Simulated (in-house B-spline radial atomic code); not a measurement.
Ionisation energies with and without relativity, with size and susceptibility from the Dirac run. Dirac energy differences include first-order Breit, QED and recoil terms. NIST's values go from ground level to ground level; the uncertainty of those that are theory runs from under 0.1 % in few-electron ions to several per cent in heavy many-electron ones. Computed with a B-spline radial code for spherical atoms: non-relativistic Hartree-Fock and Dirac-Hartree-Fock, averages of the configuration (point nuclei without relativity, finite nuclei with it).

```csv
ion,configuration,configuration after,ionisation non-relativistic (eV),ionisation Dirac Breit and QED (eV),tabulated value (eV),tabulated kind,radius at density 0.001 (bohr),diamagnetic susceptibility (10⁻⁶ cm³/mol)
Si6+,[He] 2s2 2p4,[He] 2s2 2p3,250.77,250.82,246.57,semi-empirical,1.574,-1.4676
S6+,[He] 2s2 2p6,[He] 2s2 2p5,279.74,279.79,280.954,measured,1.502,-1.5514
Sc6+,[Ne] 3s2 3p3,[Ne] 3s2 3p2,133.35,133.44,137.99,semi-empirical,2.34,-5.4267
Tc6+,[Kr] 4d1,[Ar] 3d10 4s2 4p6,88.45,87.67,88,tabulated theory,2.636,-13.01
Rh6+,[Kr] 4d3,[Kr] 4d2,96.56,95.68,97,tabulated theory,2.644,-13.854
Pd6+,[Kr] 4d4,[Kr] 4d3,?,?,?,tabulated theory,?,?
Re6+,[Xe] 4f14 5d1,[Xe] 4f14,?,?,?,semi-empirical,?,?
Cf6+,[Rn] 5f6,[Rn] 5f5,103.15,91.48,91,tabulated theory,3.003,-31.209
```

Problem. Fill in the row of Pd6+.

Solution. ionisation non-relativistic (eV): 100.58; ionisation Dirac Breit and QED (eV): 99.66; tabulated value (eV): 101; radius at density 0.001 (bohr): 2.625; diamagnetic susceptibility (10⁻⁶ cm³/mol): -14.116.

Problem. Fill in the row of Re6+.

Solution. ionisation non-relativistic (eV): 82.38; ionisation Dirac Breit and QED (eV): 80.78; tabulated value (eV): 82.71; radius at density 0.001 (bohr): 2.744; diamagnetic susceptibility (10⁻⁶ cm³/mol): -19.845.

Cost: 32 timed runs behind this took 0.02 to 2.1 s of wall time each (median 0.44 s), on one thread (processor not recorded).
